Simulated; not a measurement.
Gas-phase electronic energies from the program, PBE0-D4/def2-TZVP geometries. CBS: MP2 limit from def2 TZ/QZ plus the TZ coupled-cluster correction, frozen cores. This one scheme is used for every species. DFT in def2-TZVPP. Scalar relativity is left out up to krypton. Each species was taken in one conformer, which may not be the lowest.

Reaction (cleavage of the Al–Zn bond): `[F][Al]([F])[Zn][O][SiH3]` + CH₃NH₂ → `C[NH][Al]([F])[F]` + `[SiH3][O][ZnH]`

| level | ΔE (kJ/mol) |
| --- | --- |
| r2SCAN-D4 | -44.0 |
| CAM-B3LYP-D4 | -45.5 |
| revPBE | -22.2 |
| HF/CBS(def2) | -41.0 |

(1) What does CCSD(T)/CBS give? (Best estimate.)

Largest T1 diagnostic among the species: 0.016.

Results:

(1) Computed: -39.0 kJ/mol. The listed levels differ from it by -5.0, -6.5, 16.8, -2.0 kJ/mol.

From PBE to PBE0 (25 % exact exchange), in def2-TZVPP and without D4, ΔE moves by −4.4 kJ/mol. In def2-TZVPP, CCSD(T) changes the Hartree–Fock value by −3.7 kJ/mol (the triples alone add +0.4 kJ/mol) and MP2 changes it by −10.4 kJ/mol.

CCSD(T)/CBS has its own doubt, a few kJ/mol, so smaller differences from it don't rank the levels.

Wall-clock times of runs on species here: PBE0-D4/def2-TZVP vibrational analysis (4 runs), 25 s to 3.8 min each. They ran on 2 to 4 threads of AMD EPYC 7R13 (where recorded), plus one NVIDIA H100 GPU for one of the runs. Some shared hosts and GPUs; development build.
